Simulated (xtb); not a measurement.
xtb input (GFN1-xTB):

```bash
xtb mol.xyz --gfn 1 --sp --chrg 0 --uhf 1
```
mol.xyz:
```
4

Hf    -0.00656911    -0.00108817     0.00273600
H      0.91572553    -0.48238207     1.55220429
H     -0.26579710     1.80843184    -0.37351045
H     -0.17695233    -1.24770164    -1.37568614
```

Output:

```
           -------------------------------------------------
          |                Calculation Setup                |
           -------------------------------------------------

           -------------------------------------------------
          |                 G F N 1 - x T B                 |
           -------------------------------------------------

        Reference                      10.1021/acs.jctc.7b00118
      * Hamiltonian:
        H0-scaling (s, p, d)           1.850000    2.250000    2.000000
        zeta-weighting                 0.000000
      * Dispersion:
        s8                             2.400000
        a1                             0.630000
        a2                             5.000000
        s9                             0.000000
      * Repulsion:
        kExp                           1.500000
        rExp                           1.000000
      * Coulomb:
        alpha                          2.000000
        third order                    atomic
        anisotropic                    false
      * Halogen bond correction:
        rad-scale                      1.300000
        damping                        0.440000

          ...................................................
          :                      SETUP                      :
          :.................................................:
          :  # basis functions                  16          :
          :  # atomic orbitals                  15          :
          :  # shells                            9          :
          :  # electrons                         7          :
          :  # halogen bonds                     0          :
          :  max. iterations                   250          :
          :  Hamiltonian                  GFN1-xTB          :
          :  restarted?                      false          :
          :  GBSA solvation                  false          :
          :  PC potential                    false          :
          :  electronic temp.          300.0000000     K    :
          :  accuracy                    1.0000000          :
          :  -> integral cutoff          0.2500000E+02      :
          :  -> integral neglect         0.1000000E-07      :
          :  -> SCF convergence          0.1000000E-05 Eh   :
          :  -> wf. convergence          0.2000000E-04 e    :
          :  Broyden damping             0.4000000          :
          :  net charge                          0          :
          :  unpaired electrons                  1          :
          ...................................................

 iter      E             dE          RMSdq      gap      omega  full diag
   1     -2.7266092 -0.272661E+01  0.840E+00    0.11       0.0  T
   2     -2.7530898 -0.264806E-01  0.523E+00    0.08       1.0  T
   3     -2.7530614  0.283639E-04  0.932E-01    0.07       1.0  T
   4     -2.7533130 -0.251552E-03  0.343E-02    0.08       1.5  T
   5     -2.7533167 -0.366537E-05  0.756E-03    0.07       6.6  T
   6     -2.7533168 -0.113311E-06  0.167E-03    0.07      30.0  T
   7     -2.7533168 -0.786686E-08  0.872E-07    0.07   57333.8  T
   8     -2.7533168  0.266454E-14  0.898E-07    0.07   55673.2  T

   *** convergence criteria satisfied after 8 iterations ***

         #    Occupation            Energy/Eh            Energy/eV
      -------------------------------------------------------------
         1        2.0000           -0.4843360             -13.1795
         2        2.0000           -0.4427594             -12.0481
         3        2.0000           -0.4427594             -12.0481
         4        0.7304           -0.2607669              -7.0958 (HOMO)
         5        0.1297           -0.2580115              -7.0208 (LUMO)
         6        0.1297           -0.2580115              -7.0208
         7        0.0052           -0.2548213              -6.9340
         8        0.0052           -0.2548213              -6.9340
         9                         -0.2034315              -5.5357
       ...                                ...                  ...
        15                          0.4165063              11.3337
      -------------------------------------------------------------
                  HL-Gap            0.0027555 Eh            0.0750 eV
             Fermi-level           -0.3057917 Eh           -8.3210 eV

 SCC (total)                   0 d,  0 h,  0 min,  0.003 sec
 SCC setup                      ...        0 min,  0.000 sec (  4.180%)
 Dispersion                     ...        0 min,  0.000 sec (  1.939%)
 classical contributions        ...        0 min,  0.000 sec (  2.445%)
 integral evaluation            ...        0 min,  0.001 sec ( 17.662%)
 iterations                     ...        0 min,  0.001 sec ( 38.005%)
 molecular gradient             ...        0 min,  0.001 sec ( 29.660%)
 printout                       ...        0 min,  0.000 sec (  5.675%)

         :::::::::::::::::::::::::::::::::::::::::::::::::::::
         ::                     SUMMARY                     ::
         :::::::::::::::::::::::::::::::::::::::::::::::::::::
         :: total energy              -2.747935058667 Eh    ::
         :: gradient norm              0.015419423442 Eh/a0 ::
         :: HOMO-LUMO gap              0.074979909178 eV    ::
         ::.................................................::
         :: SCC energy                -2.753316778698 Eh    ::
         :: -> electrostatic           0.052245264516 Eh    ::
         :: repulsion energy           0.005871832874 Eh    ::
         :: dispersion energy         -0.000490112843 Eh    ::
         :: halogen bond corr.         0.000000000000 Eh    ::
         :: add. restraining           0.000000000000 Eh    ::
         :: total charge              -0.000000000106 e     ::
         :::::::::::::::::::::::::::::::::::::::::::::::::::::

           -------------------------------------------------
          |                Property Printout                |
           -------------------------------------------------

    * Orbital Energies and Occupations

         #    Occupation            Energy/Eh            Energy/eV
      -------------------------------------------------------------
         1        2.0000           -0.4843360             -13.1795
         2        2.0000           -0.4427594             -12.0481
         3        2.0000           -0.4427594             -12.0481
         4        0.7304           -0.2607669              -7.0958 (HOMO)
         5        0.1297           -0.2580115              -7.0208 (LUMO)
         6        0.1297           -0.2580115              -7.0208
         7        0.0052           -0.2548213              -6.9340
         8        0.0052           -0.2548213              -6.9340
         9                         -0.2034315              -5.5357
        10                         -0.0508768              -1.3844
        11                         -0.0386988              -1.0530
        12                         -0.0386988              -1.0530
        13                          0.3068004               8.3485
        14                          0.4165063              11.3337
        15                          0.4165063              11.3337
      -------------------------------------------------------------
                  HL-Gap            0.0027555 Eh            0.0750 eV
             Fermi-level           -0.3057917 Eh           -8.3210 eV

  Mulliken/CM5 charges         n(s)   n(p)   n(d)
     1Hf    0.83768  0.81650   0.891  1.298  0.974
     2H    -0.27923 -0.27217   1.279  0.000  0.000
     3H    -0.27923 -0.27217   1.279  0.000  0.000
     4H    -0.27923 -0.27217   1.279  0.000  0.000

Wiberg/Mayer (AO) data.
largest (>0.10) Wiberg bond orders for each atom
Note: The following floating-point exceptions are signalling: IEEE_DENORMAL
normal termination of xtb

 ---------------------------------------------------------------------------
     #   Z sym  total        # sym  WBO       # sym  WBO       # sym  WBO
 ---------------------------------------------------------------------------
     1  72 Hf   2.748 --     4 H    0.916     3 H    0.916     2 H    0.916
     2   1 H    0.927 --     1 Hf   0.916
     3   1 H    0.927 --     1 Hf   0.916
     4   1 H    0.927 --     1 Hf   0.916
 ---------------------------------------------------------------------------

Topologies differ in total number of bonds
Writing topology from bond orders to xtbtopo.mol

 dipole moment from electron density (au)
     X       Y       Z
  -0.5726  -0.0949   0.2385  total (Debye):    1.595

           -------------------------------------------------
          | TOTAL ENERGY               -2.747935058667 Eh   |
          | GRADIENT NORM               0.015419423442 Eh/α |
          | HOMO-LUMO GAP               0.074979909178 eV   |
           -------------------------------------------------

------------------------------------------------------------------------
------------------------------------------------------------------------
 total:
 SCF:
```
